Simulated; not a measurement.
Values are calculated unless marked as measured or tabulated.
Species: Pa VII. Configuration: [Hg] 6p5 (the NIST ground configuration).

Level of theory: non-relativistic Kohn-Sham, PBE, spin-polarised, spherical densities, point nucleus; open shells are filled with parallel spins first (spin-orbit coupling, left out, can overturn this in heavy ions); relativity is left out, which matters for an element this heavy (a radial shooting solver on a logarithmic mesh with Libxc functionals).

Energy parts (hartree):
| part | energy |
|---|---|
| total | -25003.8516 |
| kinetic | 24998.9118 |
| electron-nucleus | -59091.9764 |
| Hartree | 9514.0506 |
| exchange-correlation | -424.8376 |

Orbitals (lengths in bohr, moments of r in powers of bohr; <r^-3> diverges for s and p1/2):
orbital	occ.	eigenvalue (hartree)	<r^-3>
1s up	1	-3611.174	-
1s down	1	-3611.173	-
2s up	1	-626.8429	-
2s down	1	-626.8421	-
2p up	3	-606.2777	27190
2p down	3	-606.2763	27180
3s up	1	-159.2315	-
3s down	1	-159.2305	-
3p up	3	-149.2069	6136
3p down	3	-149.2056	6136
3d up	5	-130.4827	1115
3d down	5	-130.4815	1115
4s up	1	-41.79141	-
4s down	1	-41.78961	-
4p up	3	-37.18914	1572
4p down	3	-37.18720	1572
4d up	5	-28.61890	261.3
4d down	5	-28.61687	261.3
4f up	7	-16.77718	66.47
4f down	7	-16.77515	66.48
5s up	1	-11.09310	-
5s down	1	-11.08862	-
5p up	3	-9.32435	371.9
5p down	3	-9.31970	372.0
5d up	5	-6.23853	51.69
5d down	5	-6.23232	51.77
5f up	0	-2.74667	7.516
5f down	0	-2.73060	7.602
6s up	1	-3.55078	-
6s down	1	-3.51799	-
6p up	3	-2.98783	79.00
6p down	2	-2.95434	79.11
7s up	0	-1.63563	-
7s down	0	-1.62291	-

The highest occupied level is 6p down at -80.392 eV. Spin moment in Bohr magnetons: 1.

Cost: the calculation behind this took 0.27 s of wall time on one thread (processor not recorded).
